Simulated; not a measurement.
Reaction (redistribution): `[SiH3]O[SiH](Cl)Cl` + `NC(F)(F)N[SiH3]` → `[SiH3]N[SiH](Cl)Cl` + `NC(F)(F)O[SiH3]`

Isolated molecules relaxed with PBE0-D4/def2-TZVP; ΔE leaves out vibrations. CCSD(T)/CBS adds triple-zeta CCSD(T) − MP2 to the extrapolated MP2 energy (def2 sets, frozen cores). DFT in def2-TZVPP. B3LYP here is the variant with VWN-RPA as its local correlation; programs differ in this. Each species was taken in one conformer, which may not be the lowest.

Question: Is it downhill or uphill in electronic energy at CCSD(T)/CBS, and by how much? (Best estimate.)

Answer: Computed: Uphill: ΔE = +63.6 kJ/mol.

Question: What do these levels give: PBE-D4, B3LYP, MP2/def2-TZVPP, SCS-MP2/def2-TZVPP, MP2/def2-QZVPP, CCSD/CBS(def2)? (Best estimate.)

Answer: the program gave: PBE-D4 58.3, B3LYP 61.9, MP2/def2-TZVPP 64.8, SCS-MP2/def2-TZVPP 64.9, MP2/def2-QZVPP 65.8, CCSD/CBS(def2) 64.4 kJ/mol.

Largest T1 diagnostic among the species: 0.012.

Wall times of runs on species here: PBE0-D4/def2-TZVP vibrational analysis (2 runs), 99 s to 2.9 min each. They ran on 4 threads of Arm Neoverse V1 (where recorded). Some shared hosts; development build.
